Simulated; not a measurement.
Results of a calculation; reference values are marked as such.
The chlorine ion Cl+, 16 electrons, occupied as [Ne] 3s2 3p4. Code: a radial shooting solver on a logarithmic mesh with Libxc functionals. Model: scalar-relativistic Kohn-Sham, exchange-only r2SCAN, spin-polarised, spherical densities, finite nucleus; open shells are filled with parallel spins first; meta-GGA in the generalised Kohn-Sham scheme; Fermi nuclear charge, rms radius 3.3654 fm.

Normalised radial functions P(r) = r R(r), r in bohr:

r,2s down,2p up,3s up
0.003761,0.1386,0.0023,0.0450
0.005434,0.1940,0.0046,0.0630
0.007788,0.2661,0.0092,0.0864
0.01116,0.3583,0.0183,0.1163
0.01613,0.4722,0.0363,0.1531
0.02312,0.5933,0.0699,0.1922
0.03314,0.6994,0.1317,0.2261
0.04788,0.7428,0.2428,0.2387
0.06862,0.6469,0.4211,0.2047
0.09836,0.3339,0.6837,0.0979
0.1421,-0.2411,1.0244,-0.0945
0.2037,-0.9387,1.3491,-0.3155
0.292,-1.4715,1.5152,-0.4400
0.4218,-1.5178,1.3699,-0.3044
0.6046,-1.0536,0.9343,0.1233
0.8667,-0.4587,0.4370,0.6466
1.252,-0.1086,0.1253,0.9061
1.795,-0.0129,0.0193,0.7157
2.572,-0.0006,0.0012,0.3350
3.717,0.0000,0.0000,0.0803
5.327,0.0000,0.0000,0.0083

2s down: eigenvalue -269.99 eV, 1 radial node at r = 0.124 bohr, <r> = 0.442 bohr, 90 % of the charge inside 0.690 bohr. 2p up: eigenvalue -206.90 eV, 0 radial nodes, <r> = 0.406 bohr, 90 % of the charge inside 0.673 bohr. 3s up: eigenvalue -33.845 eV, 2 radial nodes at r = 0.121, 0.554 bohr, <r> = 1.49 bohr, 90 % of the charge inside 2.25 bohr.

Time and hardware: the run behind this needed 0.12 s of wall time on one thread (processor not recorded).
